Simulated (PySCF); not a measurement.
Unknowns

[PySCF 2.14.0 with density-fitted response routines: PBE0/pcSseg-1 with gauge-including orbitals; GFN2-xTB structure; non-relativistic Hamiltonian; gas phase; one computed conformer; equivalent nuclei averaged]

Chemical shifts δ = σref − σ; $^{1}$H (σref 31.72), $^{13}$C (σref 186.93) against TMS, all at this level. Splittings of carbon signals by F and P are missing where no couplings were computed. Where no couplings were computed, multiplicities follow the n + 1 count of equivalent neighbours, and m marks all less simple cases (inequivalent or close neighbours, rings, F or P nearby). Shifts are as computed. Against solution values, carbons near 30 ppm lie about +3 ppm off and those near 130 ppm about +5 ppm. Of 1309 compounds with measured shifts, 239 miss one by over three times the rms of a fit or turn the order of signals round; such compounds aren't used in these exercises.

Problem. C7H6FNSi. $^{1}$H NMR (300 MHz, computed): δ 7.65 (m, 1H), 6.89 (m, 1H), 6.73 (m, 1H), 5.84 (s, 1H), 5.10 (s, 2H). $^{13}$C{$^{1}$H} NMR (computed): δ 170.0 (C), 168.5 (CH), 149.8 (CH), 145.2 (CH), 125.1 (C), 125.1 (C), 109.9 (CH). What is it?

Solution. SMILES C(#N)/C=C1C=C/C(=C/F)[SiH2]/1. The formula gives 6 degrees of unsaturation (1 ring in the answer). 7 carbon signals for 7 carbons: no two carbons are equivalent. Carbon types of the structure: 3 × C, 4 × CH, leaving 2 H on heteroatoms. δC 170.0, 125.1: fully substituted alkene carbon. δC 168.5, 149.8, 145.2, 109.9: alkene CH. δC 125.1: nitrile carbon; C≡N carbons fall here, among the sp2 signals but without a proton. δH 7.65, 6.89, 6.73, 5.84: hydrogen on an alkene CH; olefinic region.

This is the structure that produced the data.

Problem. C3H12ClNSi4. $^{1}$H NMR (400 MHz, computed): δ 5.33 (q, 1H), 5.09 (m, 1H), 5.05 (m, 1H), 4.88 (s, 6H), 0.60 (d, 3H). $^{13}$C{$^{1}$H} NMR (computed): δ 120.9 (C), 117.4 (C), 4.6 (CH3). What is it?

Solution. `[Si@H](C)(Cl)C#C[SiH2]N([SiH3])[SiH3]`. Rings plus π bonds: 2 (no ring in the answer). 3 carbon signals for 3 carbons: no two carbons are equivalent. Carbon types of the structure: 2 × C, 1 × CH3, leaving 9 H on heteroatoms. δC 120.9, 117.4: alkyne carbon. δC 4.6: methyl carbon bonded to Si; an electropositive neighbour leaves it electron-rich and shielded. δH 5.09, 5.05: hydrogen on a silicon bonded to C, N. δH 0.60: hydrogen on a methyl carbon bonded to Si; an electropositive neighbour shields it, as in TMS itself.

The data come from this structure; uniqueness wasn't tested.

Problem. C7H6FNSi. $^{1}$H NMR (300 MHz, computed): δ 7.82 (m, 1H), 7.30 (m, 1H), 6.79 (d, 1H), 5.19 (t, 1H), 4.69 (d, 2H). $^{13}$C{$^{1}$H} NMR (computed): δ 168.2 (C), 157.1 (CH), 150.7 (CH), 147.5 (CH), 131.2 (C), 124.1 (C), 99.3 (CH). Identify the compound.

Solution. `C(=C1\C(=C/[SiH2]C#N)C=C1)/F`. The formula gives 6 degrees of unsaturation (1 ring in the answer). 7 carbon signals for 7 carbons: no two carbons are equivalent. Carbon types of the structure: 3 × C, 4 × CH, leaving 2 H on heteroatoms. δC 168.2, 131.2: fully substituted alkene carbon. δC 157.1, 150.7, 147.5, 99.3: alkene CH. δC 124.1: nitrile carbon; C≡N carbons fall here, among the sp2 signals but without a proton. δH 7.82, 7.30, 6.79, 5.19: hydrogen on an alkene CH; a vinylic proton, deshielded by the sp2 carbon and the C=C anisotropy.

The data come from this structure; uniqueness wasn't tested.

Problem. C3H7FN2Si2. $^{1}$H NMR (400 MHz, computed): δ 7.72 (m, 1H), 5.33 (s, 3H), 4.61 (s, 3H). $^{13}$C{$^{1}$H} NMR (computed): δ 171.7 (C), 134.8 (CH), 125.1 (C). Give a structure.

Solution. `c1([SiH3])c(F)cnn1[SiH3]`. The formula gives 3 degrees of unsaturation (1 ring in the answer). 3 carbon signals for 3 carbons: no two carbons are equivalent. Carbon types of the structure: 2 × C, 1 × CH, leaving 6 H on heteroatoms. δC 171.7: aromatic carbon bearing fluorine; an ipso carbon deshielded by its heteroatom. δC 134.8: aromatic CH next to a ring nitrogen. δC 125.1: substituted aromatic carbon next to a ring nitrogen. δH 7.72: hydrogen on an aromatic CH next to a ring nitrogen; it sits in the deshielding region of the aromatic ring current.

The data come from this structure; uniqueness wasn't tested.

Run times: 4 timed runs behind this (PBE0/pcSseg-1 NMR shielding; inputs of 15 to 21 atoms) took 53 s to 1.8 min of wall time each, on one thread of Arm Neoverse N1. The hosts were shared with other jobs.
